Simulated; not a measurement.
C$_{2}$H$_{8}$ClInS, singlet, geometry from GFN2-xTB (such geometries of metal compounds can be far from the true shape) (all electrons, no relativity); SC-NEVPT2/STO-3G, CASSCF(2,4).

Input for the program:
Input:
```yaml
crystal:
  periodic: [false, false, false]
  atoms:
    - {symbol: In, position_ang: [0.30284934, 0.43278781, 0.13350332]}
    - {symbol: Cl, position_ang: [1.15325290, -1.28897929, -1.23219223]}
    - {symbol: C, position_ang: [0.88558087, 0.10977742, 2.26238675]}
    - {symbol: H, position_ang: [1.22164309, -0.91946648, 2.37225602]}
    - {symbol: H, position_ang: [0.03601510, 0.29418076, 2.91577171]}
    - {symbol: H, position_ang: [1.69707081, 0.78209515, 2.53168542]}
    - {symbol: C, position_ang: [-0.49419133, 2.10347573, -1.11138786]}
    - {symbol: H, position_ang: [-1.44437556, 2.44963903, -0.71131548]}
    - {symbol: H, position_ang: [-0.63042220, 1.73797222, -2.12740304]}
    - {symbol: H, position_ang: [0.21291173, 2.92987957, -1.12030429]}
    - {symbol: S, position_ang: [-2.15335639, -1.03623780, 0.26326917]}
    - {symbol: H, position_ang: [-2.03912559, -1.16437520, -1.05397789]}
    - {symbol: H, position_ang: [-1.39326913, -2.10359399, 0.48059225]}
basis:
  gaussian:
    orbitals: STO-3G
magnetization: {spin_polarized: false}
correlation: {method: sc_nevpt2, electrons: all, active_space: {window: {electrons: 2, orbitals: 4}}}
```

It wrote (shortened):

```
Functional definition: HF
807 factors; integrals over basis functions are off by at most 7.9e-5 eV
mean field evaluation 1: about -179871.6883 eV, gradient 1.5e1 eV
mean field evaluation 2: about -179871.7985 eV, gradient 1.5e1 eV
mean field evaluation 4: about -179873.1678 eV, gradient 5.0e-1 eV
mean field evaluation 8: about -179873.1690 eV, gradient 3.8e-6 eV
mean field -179873.16899338 eV, -6610.2170380938 hartree, gradient 7.3e-7 eV, S^2 0.000000; 0 other end points of the search recorded, 0 dependent functions left out
reference -179873.16899338 eV, -6610.2170380938 hartree; 51, 51 occupied and 12, 12 virtual orbitals, 807 factors
state -179873.57071745 eV, -6610.2318011812 hartree
state -179873.57071745 eV, -6610.2318011812 hartree; corrected -179877.87594783 eV, -6610.3900154793 hartree
Total energy: -179877.87594783 eV, -6610.3900154793 hartree
```
